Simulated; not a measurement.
Ideal-gas functions of F2H3SSi2 (`F[SiH]S[SiH2]F`) radical at 500 K and 1 bar, from a frequency run at PBE0-D4/def2-TZVP.

Molar mass 129.26 g/mol, point group C1 (symmetry number 1), electronic degeneracy 2, moments of inertia 112.263, 384.081, 412.31 u Å². Harmonic wavenumbers (cm⁻¹, unscaled): 40, 49, 115, 225, 245, 495, 513, 591, 682, 744, 778, 869, 877, 912, 947, 2191, 2254, 2272.

Use S(trans) = R[1.5 ln M + 2.5 ln T − 1.1517]; rotational temperatures θ = 24.2544 K / I; S(rot) = R[ln(√π/σ · √(T³/θAθBθC)) + 1.5]; for each mode x = 1.438777 ν̃/T, S = R[x/(eˣ − 1) − ln(1 − e⁻ˣ)] and H = RT x/(eˣ − 1); 1 cm⁻¹ = 0.0119627 kJ/mol; R = 8.31446 J/(mol·K).

Q: By hand: the entropy, in J/(mol·K).

A: Translation 180.2. Rotation: θ = 0.216, 0.0631, 0.0588 K, giving 124.4. Vibration, mode by mode: 26.29, 24.61, 17.55, 12.07, 11.39, 6.04, 5.79, 4.83, 3.93, 3.41, 3.16, 2.57, 2.52, 2.33, 2.15, 0.11, 0.10, 0.09, in all 129.0. Electronic 5.8. Sum 439.4 J/(mol·K).

Q: By hand: H − E and G − E in kJ/mol, counted from the electronic energy.

A: Zero-point energy ½ × 14799 × 0.0119627 = 88.5; thermal vibration 29.6; translation, rotation and pV give 4 RT = 16.6. H − E = 134.7 kJ/mol, and G − E = 134.7 − 500 × 439.4/1000 = -85.0 kJ/mol.

Vibration gives 29 % of the entropy, 68.5 J/(mol·K) of it from the modes under 150 cm⁻¹: soft modes count most, and the harmonic formula is weakest for them. The sum counts one conformer and one mirror image; others add a mixing term.

Wall-clock times of runs on this molecule (8 atoms): PBE0-D4/def2-TZVP relaxation, 30 s; PBE0-D4/def2-TZVP vibrational analysis, 71 s. They ran on 4 threads of Intel Xeon 6975P-C. The hosts were shared, and the program was a development build.
